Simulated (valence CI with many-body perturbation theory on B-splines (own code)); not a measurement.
Fl101+: fill in the table

Computed by configuration interaction combined with many-body perturbation theory (CI+MBPT): three valence electrons over a frozen Dirac-Fock core [Ne], a basis of 11 s, 11 p, 9 d, 7 f, 5 g, 2 h, 1 i functions for each j, with the one-electron correlation potential Σ1, the two-electron term Σ2, the three-electron term Σ3, Breit, model QED; selected CI, second order for the rest (own B-spline code, finite nucleus).

The last digits are not significant, and no measured levels were compared; by estimate large intervals hold to a few tenths of a per cent, small ones and those within an open d or f shell to about a per cent. The start configuration was taken from a lighter ion of the sequence.

| Level | E (× 10³ cm⁻¹) |
| --- | --- |
| (3s^2 3p1/2) J=1/2 | 0.00 |
| (3s 3p1/2^2) J=1/2 | 2660.0 |
| (3s^2 3p3/2) J=3/2 | 27073 |
| (3s 3p1/2 3p3/2) J=3/2 [a] | ? |
| (3s 3p1/2 3p3/2) J=5/2 | ? |
| (3s 3p1/2 3p3/2) J=3/2 [b] | ? |
| (3s 3p1/2 3p3/2) J=1/2 | 29937 |
| (3s^2 3d3/2) J=3/2 | 30449 |
| (3s 3p1/2 3d3/2) J=3/2 [a] | 32146 |
| (3s 3p1/2 3d3/2) J=5/2 | ? |
| (3p1/2^2 3p3/2) J=3/2 | 32445 |
| (3s 3p1/2 3d3/2) J=1/2 | ? |
| (3s 3p1/2 3d3/2) J=3/2 [b] | 33093 |
| (3s^2 3d5/2) J=5/2 | 35030 |
| (3p1/2^2 3d3/2) J=3/2 | 35365 |
| (3s 3p1/2 3d5/2) J=5/2 [a] | 37249 |
| (3s 3p1/2 3d5/2) J=7/2 | 37478 |
| (3s 3p1/2 3d5/2) J=5/2 [b] | 37635 |
| (3s 3p1/2 3d5/2) J=3/2 | ? |
| (3p1/2^2 3d5/2) J=5/2 | 40417 |

Levels are named by their leading jj configuration (3d3/2^4 stands for four electrons in 3d with j = 3/2), which in mixed levels can hold well under half, so a name can repeat and another be missing. Letters in brackets count levels of one name in rising energy.

The levels stand in rising order. What does the calculation give for the missing energies?

(3s 3p1/2 3p3/2) J=3/2 [a] 29246; (3s 3p1/2 3p3/2) J=5/2 29510; (3s 3p1/2 3p3/2) J=3/2 [b] 29723; (3s 3p1/2 3d3/2) J=5/2 32444; (3s 3p1/2 3d3/2) J=1/2 32890; (3s 3p1/2 3d5/2) J=3/2 37667.

The run behind this needed 1.7 min (wall time) on one thread of Arm Neoverse V1. The host was shared, so the time is rough.
